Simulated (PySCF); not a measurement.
Input for PySCF:
```python
from pyscf import gto, scf, dft, solvent

mol = gto.M(
    atom='''
Ge   -0.000000   -0.000000   -1.108997
Se    0.000000    0.000000    1.043762
''',
    basis='6-31g',
    charge=0,
    spin=0,
    verbose=4,
)

mf = dft.RKS(mol)
mf.xc = 'm062x'
mf = mf.ddCOSMO()
mf.with_solvent.eps = 7.4257
mf.kernel()
```

### Question
What total energy does M062X/6-31G, ddCOSMO(tetrahydrofuran) (PySCF) give?

### Answer
-4477.8894 Eh

### Question
Give the nuclear repulsion energy at the level M062X/6-31G, ddCOSMO(tetrahydrofuran).

### Answer
267.4451 Eh
